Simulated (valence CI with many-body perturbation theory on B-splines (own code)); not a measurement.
**Level structure of Lv⁶⁵⁺**

Calculated by configuration interaction combined with many-body perturbation theory (CI+MBPT): five valence electrons over a frozen Dirac-Fock core [Kr] 4d10, a basis of 7 s, 7 p, 7 d, 7 f, 4 g, 2 h functions for each j, with the one-electron correlation potential Σ1, the two-electron term Σ2, the three-electron term Σ3, Breit, model QED; selected CI, second order for the rest, scaled by the run's own slope (own B-spline code, finite nucleus).

The last digits are not significant, and no measured levels were compared; by estimate large intervals hold to a few tenths of a per cent, small ones and those within an open d or f shell to about a per cent. Among the levels kept, up to 970 cm⁻¹ of a level comes from second order outside the variational space, and about a tenth of that is noise between levels of different J, which matters for small intervals. Only levels of the ground parity were solved; by the run's estimate the other parity begins above the list, which can be wrong where configurations are misplaced. The start configuration was taken from a lighter ion of the sequence.

Levels 1 to 45 of 191, with energies above the lowest level, (4f5/2^5) J=5/2. "Leading %" is the weight of the configuration and term that name the level; weights of strongly mixed levels are sums over their largest components and can fall short. In the jj column 3d3/2^4 stands for four electrons in 3d with j = 3/2. Lifetimes count E1, E2, E3, M1 and M2 decay at the calculated energies, and are blank where another channel may lead or the interval is too uncertain; long ones can be off by a factor of two.

```csv
No.,Configuration,Term,J,E (cm⁻¹),Leading %,Leading jj,Lifetime,Second component
1,4f⁵,⁴G°,5/2,0,33,4f5/2^5 (99 %),,24 % 4f⁵ ²F°
2,4f⁵,⁴G°,7/2,377240,41,4f5/2^4 4f7/2 (99 %),537 ns,33 % 4f⁵ ⁶H°
3,4f⁵,⁶H°,5/2,392080,29,4f5/2^4 4f7/2 (98 %),628 ns,15 % 4f⁵ ⁴G°
4,4f⁵,⁴F°,3/2,401350,39,4f5/2^4 4f7/2 (99 %),1.03 μs,26 % 4f⁵ ⁶F°
5,4f⁵,⁴D°,1/2,424860,37,4f5/2^4 4f7/2 (98 %),1.33 ms,35 % 4f⁵ ²P°
6,4f⁵,²L°,15/2,425640,31,4f5/2^4 4f7/2 (99 %),,24 % 4f⁵ ²K°
7,4f⁵,²H°,9/2,443320,27,4f5/2^4 4f7/2 (97 %),225 μs,16 % 4f⁵ ⁴I°
8,4f⁵,²I°,11/2,456380,23,4f5/2^4 4f7/2 (98 %),39.3 ms,18 % 4f⁵ ⁴I°
9,4f⁵,²K°,13/2,463510,25,4f5/2^4 4f7/2 (97 %),2.52 ms,20 % 4f⁵ ⁴L°
10,4f⁵,²G°,7/2,490470,24,4f5/2^4 4f7/2 (95 %),22.1 μs,14 % 4f⁵ ⁴G°
11,4f⁵,²H°,9/2,517930,21,4f5/2^4 4f7/2 (96 %),178 μs,18 % 4f⁵ ²G°
12,4f⁵,²D°,5/2,535770,21,4f5/2^4 4f7/2 (97 %),7.70 μs,20 % 4f⁵ ²F°
13,4f⁵,²H°,11/2,552780,25,4f5/2^4 4f7/2 (96 %),,22 % 4f⁵ ²I°
14,4f⁵,⁴P°,3/2,559050,25,4f5/2^4 4f7/2 (98 %),39.1 μs,22 % 4f⁵ ²P°
15,4f⁵,²F°,7/2,681270,26,4f5/2^4 4f7/2 (96 %),18.0 μs,25 % 4f⁵ ⁴D°
16,4f⁵,⁶H°,9/2,786670,44,4f5/2^3 4f7/2^2 (97 %),306 ns,23 % 4f⁵ ⁴G°
17,4f⁵,⁶F°,5/2,803470,34,4f5/2^3 4f7/2^2 (98 %),294 ns,25 % 4f⁵ ²F°
18,4f⁵,⁶F°,7/2,810280,23,4f5/2^3 4f7/2^2 (96 %),364 ns,22 % 4f⁵ ⁶H°
19,4f⁵,⁴M°,15/2,810380,36,4f5/2^3 4f7/2^2 (99 %),611 ns,32 % 4f⁵ ⁴I°
20,4f⁵,⁴F°,3/2,818750,43,4f5/2^3 4f7/2^2 (99 %),441 ns,30 % 4f⁵ ⁶F°
21,4f⁵,⁶F°,1/2,820130,48,4f5/2^3 4f7/2^2 (98 %),419 ns,44 % 4f⁵ ²P°
22,4f⁵,⁶H°,11/2,820440,37,4f5/2^3 4f7/2^2 (96 %),588 ns,20 % 4f⁵ ⁴K°
23,4f⁵,⁴M°,17/2,827640,50,4f5/2^3 4f7/2^2 (100 %),893 ns,22 % 4f⁵ ²L°
24,4f⁵,⁴L°,13/2,828260,29,4f5/2^3 4f7/2^2 (97 %),660 ns,24 % 4f⁵ ⁶H°
25,4f⁵,⁴F°,5/2,841720,21,4f5/2^3 4f7/2^2 (96 %),460 ns,19 % 4f⁵ ⁴P°
26,4f⁵,⁴G°,7/2,856560,36,4f5/2^3 4f7/2^2 (98 %),839 ns,18 % 4f⁵ ⁴H°
27,4f⁵,⁴I°,9/2,858730,24,4f5/2^3 4f7/2^2 (96 %),749 ns,22 % 4f⁵ ⁶F°
28,4f⁵,²N°,21/2,863240,46,4f5/2^3 4f7/2^2 (100 %),,37 % 4f⁵ ²O°
29,4f⁵,⁴L°,15/2,865560,45,4f5/2^3 4f7/2^2 (98 %),1.34 μs,22 % 4f⁵ ⁴K°
30,4f⁵,²N°,19/2,866220,39,4f5/2^3 4f7/2^2 (98 %),1.38 ms,25 % 4f⁵ ²M°
31,4f⁵,⁴P°,3/2,869130,39,4f5/2^3 4f7/2^2 (98 %),929 ns,24 % 4f⁵ ⁶P°
32,4f⁵,²M°,17/2,873450,53,4f5/2^3 4f7/2^2 (99 %),567 μs,28 % 4f⁵ ²L°
33,4f⁵,⁴H°,9/2,874000,36,4f5/2^3 4f7/2^2 (97 %),1.09 μs,19 % 4f⁵ ⁴G°
34,4f⁵,⁴K°,13/2,876420,27,4f5/2^3 4f7/2^2 (99 %),1.20 μs,25 % 4f⁵ ²K°
35,4f⁵,²H°,11/2,876790,25,4f5/2^3 4f7/2^2 (98 %),,22 % 4f⁵ ⁴I°
36,4f⁵,²K°,13/2,886650,32,4f5/2^3 4f7/2^2 (98 %),2.09 μs,25 % 4f⁵ ⁴K°
37,4f⁵,⁴I°,9/2,897740,26,4f5/2^3 4f7/2^2 (98 %),732 ns,19 % 4f⁵ ⁴F°
38,4f⁵,⁴G°,11/2,899350,27,4f5/2^3 4f7/2^2 (93 %),760 ns,22 % 4f⁵ ⁶F°
39,4f⁵,⁴G°,5/2,908120,36,4f5/2^3 4f7/2^2 (97 %),1.57 μs,24 % 4f⁵ ²F°
40,4f⁵,²K°,15/2,914460,41,4f5/2^3 4f7/2^2 (99 %),3.38 μs,25 % 4f⁵ ²L°
41,4f⁵,²F°,7/2,920780,27,4f5/2^3 4f7/2^2 (97 %),1.15 μs,22 % 4f⁵ ⁴F°
42,4f⁵,²H°,11/2,931160,31,4f5/2^3 4f7/2^2 (98 %),1.18 μs,24 % 4f⁵ ²I°
43,4f⁵,⁴G°,5/2,931330,43,4f5/2^3 4f7/2^2 (98 %),529 ns,17 % 4f⁵ ⁶P°
44,4f⁵,⁴H°,7/2,941760,35,4f5/2^3 4f7/2^2 (98 %),1.89 μs,34 % 4f⁵ ²G°
45,4f⁵,²D°,3/2,942770,31,4f5/2^3 4f7/2^2 (99 %),996 ns,17 % 4f⁵ ⁴F°
```

Where two levels of one J and parity lie close, their mixing, g and order are uncertain.

The ionisation energy to 4f⁴ ³H4 of the next ion comes out as 4434.5 eV. All 191 levels together are meant to be complete up to 2091300 cm⁻¹.

Time and hardware: the run behind this took 4.2 min (wall time) on one thread of Intel Xeon at 2.3 GHz. The host was shared with other jobs.
